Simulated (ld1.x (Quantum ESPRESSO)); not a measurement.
# Plane-wave convergence, TM potential for I

I (Z = 53), norm-conserving Troullier–Martins (Kleinman–Bylander form), made with ld1.x (Quantum ESPRESSO) 7.5 (LDA (PZ), fully relativistic). Core [Kr] 4d10, reference 5s1.75 5p5.25. Waves: 5s (bound): rc 1.85 bohr; 5p (bound): rc 1.75 bohr; 5d channel at -0.2 Ry: rc 2.00 bohr. Local part: all-electron potential smoothed inside 1.60 bohr (lloc = -1). Core correction: Bessel-smoothed model core inside 1.05 bohr.

Open shells are filled in proportion to 2j + 1 (rel_dist='average').

The pseudo-atom Hamiltonian at the reference potential is diagonalised in spherical Bessel functions j_l(qr) that vanish at 20 bohr, with q² up to the cutoff. All-electron valence levels (Ry): 5s -1.3096, 5p1/2 -0.5953, 5p3/2 -0.5186.

Task: How do the lowest levels (Ry) of each channel move with the cutoff, and are there ghosts?

Result:

```tsv
cutoff (Ry)	s #1	s #2	p1/2 #1	p1/2 #2	p3/2 #1	d3/2 #1	d5/2 #1	f #1	Σ f·Δε (mRy)
8	-1.2626	-0.0495	-0.5791	0.0280	-0.5023	0.0633	0.0637	0.1161	167.5
12	-1.2917	-0.1488	-0.5855	0.0279	-0.5098	0.0633	0.0637	0.1161	79.4
15	-1.3123	-0.7847	-0.5910	0.0278	-0.5138	0.0633	0.0637	0.1161	28.9
21	-2.4235	-1.2924	-0.5934	0.0278	-0.5147	0.0631	0.0635	0.1161	47.1
25	-2.8513	-1.2994	-0.5934	0.0277	-0.5151	0.0629	0.0633	0.1161	33.4
35	-3.4641	-1.3083	-0.5946	0.0276	-0.5177	0.0622	0.0626	0.1161	6.8
45	-3.5655	-1.3092	-0.5950	0.0276	-0.5181	0.0620	0.0623	0.1161	3.1
50	-3.5751	-1.3092	-0.5950	0.0276	-0.5181	0.0620	0.0623	0.1161	3.0
60	-3.5768	-1.3094	-0.5951	0.0276	-0.5183	0.0620	0.0623	0.1161	1.6
70	-3.5768	-1.3096	-0.5952	0.0276	-0.5185	0.0620	0.0623	0.1161	0.5
90	-3.5769	-1.3096	-0.5952	0.0276	-0.5186	0.0620	0.0623	0.1161	0.3
400	-3.5770	-1.3096	-0.5953	0.0276	-0.5186	0.0620	0.0623	0.1161	0.0
```

Result: ghost state, extra bound levels that the all-electron valence spectrum of the same l lacks: s at -48.7 eV (a true bound ghost makes a file unfit for plane-wave use); 10 mRy is reached at 35 Ry and 1 mRy at 70 Ry.

The run behind this took 1.9 s of wall time on one thread (processor not recorded).
